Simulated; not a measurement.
Species: Po35+. Configuration: [Ar] 3d10 4s2 4p4 4d10 4f3 5s2 (not the ground configuration).

Calculated with a radial shooting solver on a logarithmic mesh with Libxc functionals: Dirac Kohn-Sham, exchange-only LDA, spin-unpolarised, spherical densities, point nucleus; open shells are shared between the two j in proportion to 2j + 1.

Energy parts (hartree):
part                   energy
total             -21501.9310
kinetic            25395.5540
electron-nucleus  -52123.1479
Hartree             5555.7862
exchange            -330.1232

Orbitals (lengths in bohr, moments of r in powers of bohr; r(90%) holds 90 % of the orbital's charge):
orbital     occ.  eigenvalue (hartree)  <1/r>      <r>       <r^4>  r(90%)  small-component weight
1s1/2          2             -3471.205  105.3  0.01554   3.137e-07  0.0285                1.03e-01
2s1/2          2             -668.2905  26.14  0.06468  0.00004448   0.102                2.39e-02
2p1/2          2             -644.5110  26.08  0.05292  0.00002606  0.0887                2.40e-02
2p3/2          4             -554.2799  20.52  0.06209  0.00004326   0.101                2.10e-02
3s1/2          2             -200.6818  9.621   0.1674    0.001564   0.246                8.16e-03
3p1/2          2             -190.0000  9.526   0.1580    0.001345   0.238                8.10e-03
3p3/2          4             -169.5091  8.075   0.1743    0.001932   0.260                7.24e-03
3d3/2          4             -152.1397  7.965   0.1511    0.001248   0.234                7.10e-03
3d5/2          6             -147.8067  7.649   0.1560    0.001388   0.241                6.87e-03
4s1/2          2             -81.13093  4.367   0.3504     0.02694   0.499                3.23e-03
4p1/2    1.33333             -76.44287  4.279   0.3477     0.02701   0.500                3.15e-03
4p3/2    2.66667             -70.46799  3.785   0.3750     0.03608   0.537                2.85e-03
4d3/2          4             -62.93389  3.649   0.3662     0.03508   0.537                2.70e-03
4d5/2          6             -61.72043  3.542   0.3740     0.03791   0.547                2.62e-03
4f5/2    1.28571             -52.42450  3.338   0.3476     0.03050   0.522                2.34e-03
4f7/2    1.71429             -52.08398  3.300   0.3509     0.03150   0.526                2.32e-03
5s1/2          2             -42.70328  2.336   0.6337      0.2697   0.880                1.51e-03

The highest occupied level is 5s1/2 at -1162.0 eV. Summed over all electrons, <r^2> = 4.351 bohr^2, which gives a Langevin (diamagnetic) susceptibility term of -3.45 x 10^-6 cm^3/mol. The density falls to 0.001 e/bohr^3 at r = 1.32 bohr.

Time and hardware: the calculation behind this took 0.17 s of wall time on one thread (processor not recorded).
